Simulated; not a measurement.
Results of a calculation; reference values are marked as such.
Coulomb parameter of the 5f shell of the fermium ion Fm3+ in the model configuration [Rn] 5f10 6d1, as a second difference U = [E(n + 0.5) + E(n - 0.5) - 2 E(n)] / (0.5)^2 with all orbitals relaxed. "Bare": the charge of the atom changes with n. "Screened": the 6d shell takes up the change at fixed total charge, which measures U(5f,5f) + U(6d,6d) - 2 U(5f,6d). Level of theory: scalar-relativistic Kohn-Sham, BLYP, spin-unpolarised, spherical densities, point nucleus (a radial shooting solver on a logarithmic mesh with Libxc functionals).

case               configuration  E - E(n) (eV)
start              [Rn] 5f10 6d1          0.000
bare +0.5        [Rn] 5f10.5 6d1        -17.773
bare -0.5         [Rn] 5f9.5 6d1         21.826
screened +0.5  [Rn] 5f10.5 6d0.5         -6.745
screened -0.5   [Rn] 5f9.5 6d1.5          7.582

U(bare) = 16.211 eV, U(screened by 6d) = 3.345 eV, against the Slater integral F0(5f,5f) = 23.967 eV with frozen orbitals.

Run times: 5 timed runs behind this needed 0.15 to 0.16 s of wall time each (median 0.15 s), on one thread (processor not recorded).
